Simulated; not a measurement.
Question: Coulomb parameter of the 5d shell of the platinum ion Pt+ in the model configuration [Xe] 4f14 5d8 6s1, as a second difference U = [E(n + 0.25) + E(n - 0.25) - 2 E(n)] / (0.25)^2 with all orbitals relaxed. "Bare": the charge of the atom changes with n. "Screened": the 6s shell takes up the change at fixed total charge, which measures U(5d,5d) + U(6s,6s) - 2 U(5d,6s). Calculated with a radial shooting solver on a logarithmic mesh with Libxc functionals: scalar-relativistic Kohn-Sham, PBEsol, spin-unpolarised, spherical densities, point nucleus. Estimate both.

Answer: U(bare) = 11.230 eV, U(screened by 6s) = 1.144 eV, against the Slater integral F0(5d,5d) = 15.487 eV with frozen orbitals.

Time and hardware: 5 timed runs behind this needed 0.16 s of wall time each, on one thread (processor not recorded).
